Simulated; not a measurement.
Values are calculated unless marked as measured or tabulated.
Species: Db II. Configuration: [Rn] 5f14 6d1 7s2 7d1 (not the ground configuration).

Level of theory: scalar-relativistic Kohn-Sham, PBE, spin-polarised, spherical densities, finite nucleus; open shells are filled with parallel spins first (spin-orbit coupling, left out, can overturn this in heavy ions); Fermi nuclear charge, rms radius 5.96 fm (estimated from 0.836 A^(1/3) + 0.57 fm) (a radial shooting solver on a logarithmic mesh with Libxc functionals).

Energy parts (hartree):
part                        energy
total                  -39447.6298
kinetic                 49649.7282
electron-nucleus      -102789.3485
Hartree                 14294.7927
exchange-correlation     -602.8021

Orbitals (lengths in bohr, moments of r in powers of bohr; r(max) is where P^2 peaks):
[
 {"orbital": "1s up", "occ.": "1", "eigenvalue (hartree)": "-5940.288", "r(max)": "0.006214"},
 {"orbital": "1s down", "occ.": "1", "eigenvalue (hartree)": "-5940.288", "r(max)": "0.006214"},
 {"orbital": "2s up", "occ.": "1", "eigenvalue (hartree)": "-1172.819", "r(max)": "0.03880"},
 {"orbital": "2s down", "occ.": "1", "eigenvalue (hartree)": "-1172.819", "r(max)": "0.03880"},
 {"orbital": "2p up", "occ.": "3", "eigenvalue (hartree)": "-919.3841", "r(max)": "0.03476"},
 {"orbital": "2p down", "occ.": "3", "eigenvalue (hartree)": "-919.3833", "r(max)": "0.03476"},
 {"orbital": "3s up", "occ.": "1", "eigenvalue (hartree)": "-308.6661", "r(max)": "0.1112"},
 {"orbital": "3s down", "occ.": "1", "eigenvalue (hartree)": "-308.6659", "r(max)": "0.1112"},
 {"orbital": "3p up", "occ.": "3", "eigenvalue (hartree)": "-240.2990", "r(max)": "0.1176"},
 {"orbital": "3p down", "occ.": "3", "eigenvalue (hartree)": "-240.2988", "r(max)": "0.1176"},
 {"orbital": "3d up", "occ.": "5", "eigenvalue (hartree)": "-192.8717", "r(max)": "0.09689"},
 {"orbital": "3d down", "occ.": "5", "eigenvalue (hartree)": "-192.8712", "r(max)": "0.09689"},
 {"orbital": "4s up", "occ.": "1", "eigenvalue (hartree)": "-85.02811", "r(max)": "0.2463"},
 {"orbital": "4s down", "occ.": "1", "eigenvalue (hartree)": "-85.02749", "r(max)": "0.2463"},
 {"orbital": "4p up", "occ.": "3", "eigenvalue (hartree)": "-62.83231", "r(max)": "0.2703"},
 {"orbital": "4p down", "occ.": "3", "eigenvalue (hartree)": "-62.83175", "r(max)": "0.2703"},
 {"orbital": "4d up", "occ.": "5", "eigenvalue (hartree)": "-44.75498", "r(max)": "0.2727"},
 {"orbital": "4d down", "occ.": "5", "eigenvalue (hartree)": "-44.75429", "r(max)": "0.2727"},
 {"orbital": "4f up", "occ.": "7", "eigenvalue (hartree)": "-27.07821", "r(max)": "0.2316"},
 {"orbital": "4f down", "occ.": "7", "eigenvalue (hartree)": "-27.07758", "r(max)": "0.2316"},
 {"orbital": "5s up", "occ.": "1", "eigenvalue (hartree)": "-20.78356", "r(max)": "0.4962"},
 {"orbital": "5s down", "occ.": "1", "eigenvalue (hartree)": "-20.78200", "r(max)": "0.4962"},
 {"orbital": "5p up", "occ.": "3", "eigenvalue (hartree)": "-13.55563", "r(max)": "0.5605"},
 {"orbital": "5p down", "occ.": "3", "eigenvalue (hartree)": "-13.55437", "r(max)": "0.5605"},
 {"orbital": "5d up", "occ.": "5", "eigenvalue (hartree)": "-7.20644", "r(max)": "0.6209"},
 {"orbital": "5d down", "occ.": "5", "eigenvalue (hartree)": "-7.20523", "r(max)": "0.6209"},
 {"orbital": "5f up", "occ.": "7", "eigenvalue (hartree)": "-1.41002", "r(max)": "0.7218"},
 {"orbital": "5f down", "occ.": "7", "eigenvalue (hartree)": "-1.40513", "r(max)": "0.7216"},
 {"orbital": "6s up", "occ.": "1", "eigenvalue (hartree)": "-3.62856", "r(max)": "1.022"},
 {"orbital": "6s down", "occ.": "1", "eigenvalue (hartree)": "-3.61914", "r(max)": "1.021"},
 {"orbital": "6p up", "occ.": "3", "eigenvalue (hartree)": "-1.89689", "r(max)": "1.247"},
 {"orbital": "6p down", "occ.": "3", "eigenvalue (hartree)": "-1.87802", "r(max)": "1.244"},
 {"orbital": "6d up", "occ.": "1", "eigenvalue (hartree)": "-0.57469", "r(max)": "1.737"},
 {"orbital": "6d down", "occ.": "0", "eigenvalue (hartree)": "-0.54797", "r(max)": "1.732"},
 {"orbital": "7s up", "occ.": "1", "eigenvalue (hartree)": "-0.63786", "r(max)": "2.452"},
 {"orbital": "7s down", "occ.": "1", "eigenvalue (hartree)": "-0.61325", "r(max)": "2.458"},
 {"orbital": "7d up", "occ.": "1", "eigenvalue (hartree)": "-0.14783", "r(max)": "6.017"}
]

The highest occupied level is 7d up at -4.023 eV. The configuration is held as typed, so some empty levels lie below it. The density falls to 0.001 e/bohr^3 at r = 4.65 bohr. The electron density at the nucleus is 2.137e+07 e/bohr^3 (large components only). The spin density at the nucleus is -12.72 e/bohr^3 (1s -0.03, 2s -1.37, 3s 0.55, 4s 0.76, 5s 0.48, 6s -30.19, 7s 17.09).

Cost: the run behind this took 0.33 s of wall time on one thread (processor not recorded).
